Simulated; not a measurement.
The tungsten ion W57+, 17 electrons, occupied as [Ne] 3s2 3p3 4p2 (not the ground configuration). All-electron calculation, scalar-relativistic Kohn-Sham, r2SCAN, spin-polarised, spherical densities, finite nucleus; open shells are filled with parallel spins first (spin-orbit coupling, left out, can overturn this in heavy ions); meta-GGA in the generalised Kohn-Sham scheme; Fermi nuclear charge, rms radius 5.3658 fm. Program: a radial shooting solver on a logarithmic mesh with Libxc functionals.

Radial electron density D(r) = 4 pi r^2 rho(r):

r (bohr)   D(r) (e/bohr)  spin D(r)
0.0009653          7.291   0.000468
0.001088           8.764   0.000666
0.001217           10.38   0.000931
0.001373           12.42    0.00134
0.001547           14.81    0.00195
0.001731           17.40    0.00277
0.001952           20.61    0.00406
0.0022             24.30    0.00596
0.002461           28.22    0.00855
0.002775           32.95     0.0126
0.003129           38.25     0.0186
0.0035             43.70     0.0267
0.003946           50.03     0.0394
0.004449           56.80     0.0580
0.004976           63.40     0.0830
0.00561            70.60      0.122
0.006326           77.70      0.177
0.007075           83.98      0.251
0.007978           90.02      0.362
0.008995           95.00      0.519
0.01006            98.38      0.719
0.01134            100.4       1.01
0.01279            100.6       1.41
0.01431            99.26       1.89
0.01613            96.44       2.54
0.01819            92.82       3.37
0.02034            89.50       4.29
0.02293            87.03       5.42
0.02586            86.71       6.64
0.02892            89.05       7.77
0.03261            94.59       8.81
0.03677            102.6       9.46
0.04113            111.0       9.52
0.04637            118.8       8.80
0.05228            122.5       7.20
0.05848            120.5       5.06
0.06593            111.5       2.54
0.07434            96.49      0.564
0.08315            79.54     0.0562
0.09375            62.13       1.72
0.1057             49.16       5.88
0.1182             42.68       11.4
0.1333             40.86       17.4
0.1503             41.10       21.6
0.1681             39.87       22.5
0.1895             35.14       20.1
0.2137             27.64       15.9
0.239              20.49       12.3
0.2695             14.96       10.2
0.3039             12.06       9.79
0.3399             10.54       9.59
0.3832             8.665       8.37
0.4321             6.082       6.01
0.4833             3.599       3.58
0.5449             1.615       1.61
0.6144            0.5514      0.551
0.6872            0.1546      0.155
0.7748           0.02884     0.0288
0.8736          0.003751    0.00375
0.9771         0.0003897   0.000390

D(r) has 3 maxima, at r = 0.0122, 0.0531, 0.149 bohr, and minima at 0.0246, 0.134 bohr, inside which lie 1.95, 10.77 electrons.

The calculation behind this took 0.12 s of wall time on one thread (processor not recorded).
